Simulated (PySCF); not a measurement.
## Ionisation energy of Ra⁵⁹⁺ by level of theory

Ra⁵⁹⁺ [Ar] 3d10 4s1 (2S) → Ra⁶⁰⁺ [Ar] 3d10 (1S), as a difference of total energies. Calculation: PySCF 2.14, in an uncontracted even-tempered set (18 s from 8.9 bohr⁻², ratio 2.5; 14 p from 12 bohr⁻², ratio 2.5; 7 d from 20 bohr⁻², ratio 2.5; 4 f from 51 bohr⁻², ratio 2.7; 4 g from 77 bohr⁻², ratio 2.7); scalar relativity by spin-free X2C-1e. Correlated levels: outer shells: [Ne] frozen; virtual orbitals above 40 to 60 times the deepest correlated orbital energy dropped. The calculations carry no spin-orbit coupling.

```json
{"method": "UHF", "ionisation energy (eV)": "4030.9"}
{"method": "LDA", "ionisation energy (eV)": "4040.1"}
{"method": "PBE", "ionisation energy (eV)": "4042.1"}
{"method": "PBE0", "ionisation energy (eV)": "4039.5"}
{"method": "r2SCAN", "ionisation energy (eV)": "4034.2"}
{"method": "PW91", "ionisation energy (eV)": "4042.7"}
{"method": "BP86", "ionisation energy (eV)": "4040.5"}
{"method": "MP2 (outer shells)", "ionisation energy (eV)": "4032.5"}
{"method": "SCS-MP2 (outer shells)", "ionisation energy (eV)": "4032.2"}
```

Breit and QED terms and the two-electron picture change are absent.

For comparison: 4040 ± 4 eV (semi-empirical (NIST evaluation); NIST Atomic Spectra Database, ionization energies).
